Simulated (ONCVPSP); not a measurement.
# Building the ONCV potential for americium (PBE, scalar-relativistic).

| Quantity | Value |
| --- | --- |
| Element | Am (Z = 95) |
| Generator | ONCVPSP 4.0.1 |
| Type | optimised norm-conserving Vanderbilt (ONCV) |
| Functional | PBE |
| Relativity | scalar-relativistic |
| Frozen core | [Xe] 4f14 5d10 5f6 |
| Valence charge | 11 |
| Reference configuration | 6s2 6p6 6d1 7s2 |
| Partial waves | 6s+7s: rc 2.15 bohr, ncon 4, nbas 7, qcut 4.2 1/bohr, 2 projectors; 6p: rc 2.30 bohr, ncon 4, nbas 8, qcut 6.2 1/bohr, 2 projectors, debl 3.7 Ha; 6d: rc 4.00 bohr, ncon 4, nbas 9, qcut 4 1/bohr, 3 projectors, debl 2.3 Ha |
| Local potential | polynomial inside 1.70 bohr (lpopt 4, dvloc0 0 Ha) |
| Core correction | Teter function, fcfact 4, rcfact 1.8 |

All-electron outer shells of the reference configuration (PBE, scalar-relativistic, ld1.x):

```tsv
shell	level (eV)	outermost node (bohr)	outermost maximum (bohr)
6s	-54.03	0.73	1.26
6p	-25.33	0.83	1.50
5f	-5.99	0.41	0.95
7s	-4.45	1.64	3.31
6d	-2.10	1.00	2.27
```

Task: Does the generator finish with these settings?

Result: Yes, a potential is produced and its reference levels are reproduced.

Task: Estimate the cutoffs (Ha) at which the residual kinetic energy of the hardest occupied pseudo-wave falls to 1 and 0.1 mHa per electron.

Result: 12 Ha and 25 Ha.

Task: What does a ghost test show?

Result: No bound ghost flagged; no localised positive-energy state flagged.

Its largest configuration-test error is -362 meV (6s2 6p5 6d1 7s2). 1 of 4 tests not solved or not reliable.

The ONCVPSP run behind this took 6.7 s of wall time on one thread (processor not recorded).
